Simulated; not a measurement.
Results of a calculation; reference values are marked as such.
Problem. These are the eigenvalues of the occupied orbitals of an atom or ion with whole-number occupations (Ry). Level of theory: scalar-relativistic Kohn-Sham, r2SCAN, spin-polarised, spherical densities, finite nucleus; meta-GGA in the generalised Kohn-Sham scheme; Fermi nuclear charge, rms radius of each element as measured or else 0.836 A^(1/3) + 0.57 fm (a radial shooting solver on a logarithmic mesh with Libxc functionals).

1s up: -15218.35
1s down: -15218.35
2s up: -3144.625
2s down: -3144.625
2p up: -2313.725
2p down: -2313.724
3s up: -850.3538
3s down: -850.3529
3p up: -629.1690
3p down: -629.1682
3d up: -502.2135
3d down: -502.2128
4s up: -247.3392
4s down: -247.3377
4p up: -175.7722
4p down: -175.7708
4d up: -127.3407
4d down: -127.3392
4f up: -83.47574
4f down: -83.47430
5s up: -66.28461
5s down: -66.28038
5p up: -42.47971
5p down: -42.47664
5d up: -24.61094
5d down: -24.60740
6s up: -13.11995
6s down: -13.10959
5f up: -8.33152
5f down: -8.32638
6p up: -6.43182
6p down: -6.42935
6d up: -1.63466
6d down: -1.61375
7s up: -1.43137
7s down: -1.32131
7p up: -0.37758

Which element is it, and in what charge state? The configuration may be excited. Open shells, if any, are filled with parallel spins first.

Solution. Z = 115, moscovium, charge 0: Mc in [Rn] 5f14 6d10 7s2 7p3. The list shows which subshells hold electrons but not how many an open one holds; the 1s level, -7609.2 hartree, gives Z - s = 123.4 by -(Z - s)^2/2, which with screening and relativity narrows Z to a few neighbours, and the depths of the outer levels then fix element, charge and occupations together.

Timing: the calculation behind this needed 0.37 s of wall time on one thread (processor not recorded).
